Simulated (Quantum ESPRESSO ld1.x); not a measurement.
The thorium ion Th3+, configuration [Rn] 5f1 (the NIST ground configuration).

Calculated with ld1.x of Quantum ESPRESSO 7.5: scalar-relativistic Kohn-Sham, LDA (Slater exchange, Perdew-Wang correlation), spin-polarised, spherical densities, point nucleus; open shells are filled with parallel spins first.

Energy parts (Ry):
| part | energy |
|---|---|
| total | -52865.848 |
| kinetic | 61678.406 |
| electron-nucleus | -133294.412 |
| Hartree | 19629.775 |
| exchange-correlation | -879.616 |

Orbitals (lengths in bohr, moments of r in powers of bohr; r(max) is where P^2 peaks; r(90%) holds 90 % of the orbital's charge):
[
 {"orbital": "1s up", "occ.": "1", "eigenvalue (Ry)": "-8084.83", "r(max)": "0.008444", "r(90%)": "0.0260", "<r^2>": "0.0002782"},
 {"orbital": "1s down", "occ.": "1", "eigenvalue (Ry)": "-8084.83", "r(max)": "0.008444", "r(90%)": "0.0260", "<r^2>": "0.0002782"},
 {"orbital": "2s up", "occ.": "1", "eigenvalue (Ry)": "-1500.37", "r(max)": "0.04994", "r(90%)": "0.0924", "<r^2>": "0.004171"},
 {"orbital": "2s down", "occ.": "1", "eigenvalue (Ry)": "-1500.37", "r(max)": "0.04994", "r(90%)": "0.0924", "<r^2>": "0.004171"},
 {"orbital": "2p up", "occ.": "3", "eigenvalue (Ry)": "-1255.67", "r(max)": "0.04244", "r(90%)": "0.0897", "<r^2>": "0.003691"},
 {"orbital": "2p down", "occ.": "3", "eigenvalue (Ry)": "-1255.67", "r(max)": "0.04244", "r(90%)": "0.0897", "<r^2>": "0.003691"},
 {"orbital": "3s up", "occ.": "1", "eigenvalue (Ry)": "-376.986", "r(max)": "0.1412", "r(90%)": "0.224", "<r^2>": "0.02673"},
 {"orbital": "3s down", "occ.": "1", "eigenvalue (Ry)": "-376.981", "r(max)": "0.1412", "r(90%)": "0.224", "<r^2>": "0.02673"},
 {"orbital": "3p up", "occ.": "3", "eigenvalue (Ry)": "-308.708", "r(max)": "0.1435", "r(90%)": "0.234", "<r^2>": "0.02845"},
 {"orbital": "3p down", "occ.": "3", "eigenvalue (Ry)": "-308.703", "r(max)": "0.1435", "r(90%)": "0.234", "<r^2>": "0.02845"},
 {"orbital": "3d up", "occ.": "5", "eigenvalue (Ry)": "-247.542", "r(max)": "0.1171", "r(90%)": "0.220", "<r^2>": "0.02365"},
 {"orbital": "3d down", "occ.": "5", "eigenvalue (Ry)": "-247.538", "r(max)": "0.1171", "r(90%)": "0.220", "<r^2>": "0.02365"},
 {"orbital": "4s up", "occ.": "1", "eigenvalue (Ry)": "-95.6985", "r(max)": "0.3149", "r(90%)": "0.475", "<r^2>": "0.1242"},
 {"orbital": "4s down", "occ.": "1", "eigenvalue (Ry)": "-95.6946", "r(max)": "0.3149", "r(90%)": "0.475", "<r^2>": "0.1242"},
 {"orbital": "4p up", "occ.": "3", "eigenvalue (Ry)": "-73.3823", "r(max)": "0.3357", "r(90%)": "0.515", "<r^2>": "0.1445"},
 {"orbital": "4p down", "occ.": "3", "eigenvalue (Ry)": "-73.3788", "r(max)": "0.3357", "r(90%)": "0.515", "<r^2>": "0.1445"},
 {"orbital": "4d up", "occ.": "5", "eigenvalue (Ry)": "-50.2860", "r(max)": "0.3392", "r(90%)": "0.549", "<r^2>": "0.1583"},
 {"orbital": "4d down", "occ.": "5", "eigenvalue (Ry)": "-50.2822", "r(max)": "0.3392", "r(90%)": "0.549", "<r^2>": "0.1583"},
 {"orbital": "4f up", "occ.": "7", "eigenvalue (Ry)": "-25.5379", "r(max)": "0.2959", "r(90%)": "0.576", "<r^2>": "0.1611"},
 {"orbital": "4f down", "occ.": "7", "eigenvalue (Ry)": "-25.5325", "r(max)": "0.2959", "r(90%)": "0.576", "<r^2>": "0.1611"},
 {"orbital": "5s up", "occ.": "1", "eigenvalue (Ry)": "-22.1408", "r(max)": "0.6591", "r(90%)": "0.985", "<r^2>": "0.5432"},
 {"orbital": "5s down", "occ.": "1", "eigenvalue (Ry)": "-22.1221", "r(max)": "0.6590", "r(90%)": "0.985", "<r^2>": "0.5428"},
 {"orbital": "5p up", "occ.": "3", "eigenvalue (Ry)": "-15.3280", "r(max)": "0.7326", "r(90%)": "1.12", "<r^2>": "0.6931"},
 {"orbital": "5p down", "occ.": "3", "eigenvalue (Ry)": "-15.3032", "r(max)": "0.7324", "r(90%)": "1.12", "<r^2>": "0.6923"},
 {"orbital": "5d up", "occ.": "5", "eigenvalue (Ry)": "-8.02991", "r(max)": "0.8358", "r(90%)": "1.36", "<r^2>": "0.9888"},
 {"orbital": "5d down", "occ.": "5", "eigenvalue (Ry)": "-7.99753", "r(max)": "0.8353", "r(90%)": "1.36", "<r^2>": "0.9873"},
 {"orbital": "5f up", "occ.": "1", "eigenvalue (Ry)": "-1.70286", "r(max)": "1.167", "r(90%)": "2.53", "<r^2>": "2.994"},
 {"orbital": "5f down", "occ.": "0", "eigenvalue (Ry)": "-1.66689", "r(max)": "1.166", "r(90%)": "2.55", "<r^2>": "3.033"},
 {"orbital": "6s up", "occ.": "1", "eigenvalue (Ry)": "-4.83075", "r(max)": "1.416", "r(90%)": "2.18", "<r^2>": "2.642"},
 {"orbital": "6s down", "occ.": "1", "eigenvalue (Ry)": "-4.79196", "r(max)": "1.416", "r(90%)": "2.19", "<r^2>": "2.648"},
 {"orbital": "6p up", "occ.": "3", "eigenvalue (Ry)": "-3.18115", "r(max)": "1.685", "r(90%)": "2.67", "<r^2>": "3.898"},
 {"orbital": "6p down", "occ.": "3", "eigenvalue (Ry)": "-3.14849", "r(max)": "1.687", "r(90%)": "2.68", "<r^2>": "3.918"}
]

The highest occupied level is 5f up at -23.169 eV. For comparison, the ionisation energy in NIST's Atomic Spectra Database is 28.65 eV (measured). In exact Kohn-Sham theory the highest level is minus the ionisation energy, but local and semilocal functionals leave it too shallow, through self-interaction and a potential that decays too fast; potentials with the right tail come closer. Summed over all electrons, <r^2> = 52.30 bohr^2, which gives a Langevin (diamagnetic) susceptibility term of -41.4 x 10^-6 cm^3/mol.

Beside tabulated values, note that scalar-relativistic runs lack spin-orbit coupling.

The calculation behind this needed 1 s on one thread of Intel Xeon at 2.6 GHz. The host was shared with other jobs, which can slow a run.
